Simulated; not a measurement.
Values are calculated unless marked as measured or tabulated.
Question: The mean radii <r> (bohr) of the occupied orbitals of an atom or ion are listed with their occupations. Level of theory: Dirac Kohn-Sham, SOGGA, spin-unpolarised, spherical densities, finite nucleus; Fermi nuclear charge, rms radius of each element as measured or else 0.836 A^(1/3) + 0.57 fm (a radial shooting solver on a logarithmic mesh with Libxc functionals).

orbital  occ.       <r>
1s1/2       2  0.009157
2s1/2       2   0.03749
2p1/2       2   0.02865
2p3/2       4   0.04281
3s1/2       2    0.1001
3p1/2       2   0.09194
3p3/2       4    0.1172
3d3/2       4   0.09964
3d5/2       6    0.1063
4s1/2       2    0.2148
4p1/2       2    0.2096
4p3/2       4    0.2553
4d3/2       4    0.2462
4d5/2       6    0.2580
4f5/2       6    0.2369
4f7/2       8    0.2423
5s1/2       2    0.4225
5p1/2       2    0.4270
5p3/2       4    0.5147
5d3/2       4    0.5397
5d5/2       6    0.5647
6s1/2       2    0.8447
6p1/2       2    0.8904
5f5/2       6    0.6347
5f7/2       8    0.6495
6p3/2       4     1.108
6d3/2       4     1.358
6d5/2       6     1.448
7s1/2       2     1.937
7p1/2       2     2.232
6f5/2       2     10.30

Name the element and its charge. Open shells, if any, fill j = l - 1/2 first.

Answer: Z = 116, livermorium, charge 0: Lv in [Rn] 5f14 6d10 7s2 7p2 6f2. The 1s radius gives Z: for a bare nucleus <r> = (2 gamma + 1)/(2Z) with gamma = sqrt(1 - (Z/c)^2), 0.0089 bohr for Z = 116, and screening makes it slightly larger (0.009157 here). The occupations add up to 116, and the charge is Z minus that.

The run behind this took 0.24 s (wall time) on one thread (processor not recorded).
